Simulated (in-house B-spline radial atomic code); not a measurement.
Configurations of Cm, with energies counted from [Rn] (5f5/2)6 (5f7/2)1 (6d3/2)1 7s2. Level of theory: Dirac-Hartree-Fock, average of each configuration as written, Fermi nucleus of rms radius 5.81532 fm; calculated with a B-spline radial code for spherical atoms. Energies include first-order Breit, QED and recoil terms.

Occupations are held fixed; configurations that lie above the ionisation limit could autoionise.

| configuration | E - E(ref) (eV) | highest orbital | its <r> (bohr) |
| --- | --- | --- | --- |
| [Rn] (5f5/2)6 (5f7/2)1 7s2 (8d5/2)1 | 4.2057 | 8d5/2 | 24.89 |
| [Rn] (5f7/2)7 (6d5/2)1 7s2 | 7.8651 | 6d5/2 | 3.094 |
| [Rn] (5f5/2)3 (5f7/2)4 7s2 8s1 | 9.2042 | 8s1/2 | 10.28 |
| [Rn] (5f5/2)4 (5f7/2)3 (6g7/2)1 7s2 | 9.3666 | 6g7/2 | 43.99 |
| [Rn] (5f5/2)3 (5f7/2)4 (6d5/2)1 (6g7/2)1 7s1 | 12.291 | 6g7/2 | 43.99 |

(1) Order these further configurations by energy, lowest first.
A. [Rn] (5f5/2)1 (5f7/2)6 (6d3/2)1 7s2
B. [Xe] 4f14 (5d3/2)3 (5d5/2)6 (5f5/2)6 (5f7/2)1 6s2 6p6 (6d5/2)1 7s2 9s1
C. [Rn] (5f5/2)6 (6d5/2)1 (6f5/2)1 7s2
D. [Rn] (5f5/2)3 (5f7/2)3 (6d5/2)1 7s2 (11p3/2)1
E. [Rn] (5f5/2)2 (5f7/2)5 7s2 (8p1/2)1

Results:

(1) C (8.3044 eV), A (8.3397 eV), E (10.737 eV), D (15.923 eV), B (141.57 eV).

Timing: 11 timed runs behind this took 2.1 to 11 s of wall time each (median 6 s), on one thread (processor not recorded).
